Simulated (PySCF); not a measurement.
# Substituent chemical shifts

Parent skeleton `[N:1]#[C:2][CH:3]1[CH2:4][SiH2:5][CH2:6]1`; one hydrogen on atom 5 is replaced by X. Hydrogens on one atom are averaged.

Fast rotation and ring inversion assumed for equivalent nuclei, single conformer, non-relativistic, in vacuum. NMR shieldings at PBE0/pcSseg-1/GIAO; GFN2-xTB structure; PySCF 2.14.

Shifts are taken against calculated references (same method and geometry level): 15N (σ = 267.73 ppm) vs NH3; 13C (σ = 186.93 ppm), 29Si (σ = 349.16 ppm), 1H (σ = 31.72 ppm) vs TMS.

Parent (X = H): N1 299.1, C2 129.0, C3 20.2, C4/C6 17.2, Si5 -37.5, H(C3) 3.07, H(C4)/H(C6) 1.94, H(Si5) 4.80 ppm. Effects are Δδ = δ(X) − δ(H), positive for deshielding.

Problem. Order these by the shift of C4/C6, most shielded first.
A. X = PH2
B. X = OC2H5
C. X = NMe2

Solution. A (+2.1 ppm), C (+5.1 ppm), B (+11.9 ppm).

Problem. Order these by the shift of N1, most shielded first.
A. X = nPr
B. X = NMe2
C. X = ethynyl

Solution. A (-2.8 ppm), B (-1.1 ppm), C (+0.7 ppm).

Problem. Order these by the shift of H(C3), most shielded first.
A. X = PH2
B. X = nPr
C. X = OCOCH3
D. X = ethynyl

Solution. C (-0.48 ppm), B (-0.15 ppm), D (+0.04 ppm), A (+0.22 ppm).

Experimental scales use liquid or dissolved standards, which lie at an offset from isolated NH3 (liquid NH3: subtract about 20 ppm). Unscaled 15N shifts of sp2 nitrogen come out 20 to 40 ppm too high even then.

Timing: 10 timed runs behind this (PBE0/pcSseg-1 NMR shielding; inputs of 13 to 22 atoms) took 25 s to 1.7 min of wall time each (median 66 s), on one thread of Arm Neoverse N1 or Arm Neoverse V1. The hosts were shared with other jobs.
